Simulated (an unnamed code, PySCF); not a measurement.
methyl(prop-1-en-2-yl)silane (C4H10Si), SMILES C([SiH2]C)(=C)C. Atoms are numbered in the order given.

```xyz
15

C     -1.0318    -1.5593     0.9168
C     -0.7978    -0.3912     0.3017
C     -1.8619     0.3214    -0.4844
Si     0.9103     0.3934     0.4078
C      1.6701     0.6071    -1.3003
H     -2.0151    -2.0454     0.8724
H     -0.2575    -2.0786     1.4905
H     -1.5624     0.4512    -1.5382
H     -2.0399     1.3345    -0.0856
H     -2.8182    -0.2244    -0.4694
H      0.7974     1.7417     1.0556
H      1.7808    -0.4722     1.2632
H      1.7674    -0.3653    -1.8071
H      1.0462     1.2607    -1.9297
H      2.6705     1.0613    -1.2313
```
Charge 0, spin multiplicity 1.

Geometry: PBE0-D3(BJ)/def2-SVP. Other conformers were not sampled.

Two levels are set side by side: PBE-D3(BJ)/def2-SVP (unnamed code) and PBE0-D3(BJ)/def2-SVP (unnamed code). Each level has its own optimised geometry; the coordinates shown are those of the second. Frequencies come from the Hessian of PySCF at each geometry. Differences are taken from unrounded values.

| quantity | PBE0-D3(BJ) |
|---|---|
| mean bond length (Å) | 1.315 |
| bond C1–C2 (Å) | 1.341 |
| bond C2–C3 (Å) | 1.503 |
| bond C2–Si4 (Å) | 1.883 |
| bond Si4–C5 (Å) | 1.882 |
| bond C1–H6 (Å) | 1.098 |
| bond C1–H7 (Å) | 1.095 |
| bond C3–H8 (Å) | 1.103 |
| bond C3–H9 (Å) | 1.103 |
| bond C3–H10 (Å) | 1.101 |
| bond Si4–H11 (Å) | 1.500 |
| bond Si4–H12 (Å) | 1.496 |
| bond C5–H13 (Å) | 1.101 |
| bond C5–H14 (Å) | 1.101 |
| bond C5–H15 (Å) | 1.101 |
| highest harmonic wavenumber (cm⁻¹) | 3233 |
| mean harmonic wavenumber (cm⁻¹) | 1396 |
| zero-point energy (kcal/mol) | 77.85 |

Task: What does PBE-D3(BJ) give, and how far is it from PBE0-D3(BJ)? (Estimate from the structure and the level; the computed values follow.)

Result: 
| quantity | PBE-D3(BJ) | PBE-D3(BJ) minus PBE0-D3(BJ) |
|---|---|---|
| mean bond length (Å) | 1.324 | 0.009 |
| bond C1–C2 (Å) | 1.351 | 0.011 |
| bond C2–C3 (Å) | 1.510 | 0.007 |
| bond C2–Si4 (Å) | 1.892 | 0.010 |
| bond Si4–C5 (Å) | 1.893 | 0.012 |
| bond C1–H6 (Å) | 1.106 | 0.008 |
| bond C1–H7 (Å) | 1.103 | 0.008 |
| bond C3–H8 (Å) | 1.112 | 0.009 |
| bond C3–H9 (Å) | 1.112 | 0.009 |
| bond C3–H10 (Å) | 1.110 | 0.008 |
| bond Si4–H11 (Å) | 1.511 | 0.010 |
| bond Si4–H12 (Å) | 1.507 | 0.010 |
| bond C5–H13 (Å) | 1.109 | 0.008 |
| bond C5–H14 (Å) | 1.109 | 0.008 |
| bond C5–H15 (Å) | 1.109 | 0.008 |
| highest harmonic wavenumber (cm⁻¹) | 3139 | -94 |
| mean harmonic wavenumber (cm⁻¹) | 1352 | -44 |
| zero-point energy (kcal/mol) | 75.38 | -2.47 |

Exact exchange shortens and stiffens bonds; PBE has none. Differences between two approximate levels are no errors against the true value.
